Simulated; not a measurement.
The polonium ion Po+, configuration [Hg] 6p3.

All-electron calculation, scalar-relativistic Kohn-Sham, LDA (Slater exchange, VWN5 correlation), spin-polarised, spherical densities, finite nucleus; open shells are filled with parallel spins first (spin-orbit coupling, left out, can overturn this in heavy ions); Fermi nuclear charge, rms radius 5.5628 fm. Program: a radial shooting solver on a logarithmic mesh with Libxc functionals.

Energy parts (hartree):
total: -22173.4956
kinetic: 25213.6059
electron-nucleus: -55457.8526
Hartree: 8461.6548
exchange-correlation: -390.9036

Orbitals (lengths in bohr, moments of r in powers of bohr):
| orbital | occ. | eigenvalue (hartree) | <r^2> | <1/r> |
|---|---|---|---|---|
| 1s up | 1 | -3423.092 | 0.0003360 | 105.1 |
| 1s down | 1 | -3423.090 | 0.0003360 | 105.1 |
| 2s up | 1 | -618.1791 | 0.005081 | 24.71 |
| 2s down | 1 | -618.1782 | 0.005081 | 24.71 |
| 2p up | 3 | -527.8176 | 0.004361 | 21.53 |
| 2p down | 3 | -527.8162 | 0.004361 | 21.53 |
| 3s up | 1 | -150.2615 | 0.03263 | 9.153 |
| 3s down | 1 | -150.2603 | 0.03263 | 9.153 |
| 3p up | 3 | -124.5236 | 0.03398 | 8.237 |
| 3p down | 3 | -124.5222 | 0.03398 | 8.237 |
| 3d up | 5 | -98.96314 | 0.02816 | 7.717 |
| 3d down | 5 | -98.96191 | 0.02816 | 7.717 |
| 4s up | 1 | -35.15419 | 0.1548 | 3.957 |
| 4s down | 1 | -35.15224 | 0.1548 | 3.957 |
| 4p up | 3 | -26.71640 | 0.1778 | 3.545 |
| 4p down | 3 | -26.71428 | 0.1778 | 3.545 |
| 4d up | 5 | -17.17320 | 0.1982 | 3.192 |
| 4d down | 5 | -17.17087 | 0.1981 | 3.192 |
| 4f up | 7 | -6.68931 | 0.2191 | 2.814 |
| 4f down | 7 | -6.68674 | 0.2190 | 2.815 |
| 5s up | 1 | -6.63375 | 0.7325 | 1.697 |
| 5s down | 1 | -6.62838 | 0.7321 | 1.697 |
| 5p up | 3 | -4.22035 | 0.9549 | 1.457 |
| 5p down | 3 | -4.21409 | 0.9526 | 1.458 |
| 5d up | 5 | -1.54240 | 1.598 | 1.116 |
| 5d down | 5 | -1.52753 | 1.571 | 1.123 |
| 6s up | 1 | -0.95067 | 4.576 | 0.6362 |
| 6s down | 1 | -0.89324 | 4.511 | 0.6445 |
| 6p up | 3 | -0.50998 | 7.643 | 0.4854 |
| 6p down | 0 | -0.44557 | 7.933 | 0.4818 |

The highest occupied level is 6p up at -13.877 eV. The density falls to 0.001 e/bohr^3 at r = 4.33 bohr. The spin density at the nucleus is -16.80 e/bohr^3 (1s -1.02, 2s 0.30, 3s 0.22, 4s -0.07, 5s -0.13, 6s -16.09). For comparison, the ionisation energy in NIST's Atomic Spectra Database is 19 eV (semi-empirical). In exact Kohn-Sham theory the highest level is minus the ionisation energy, but local and semilocal functionals leave it too shallow, through self-interaction and a potential that decays too fast; potentials with the right tail come closer.

The calculation behind this needed 0.26 s of wall time on one thread (processor not recorded).
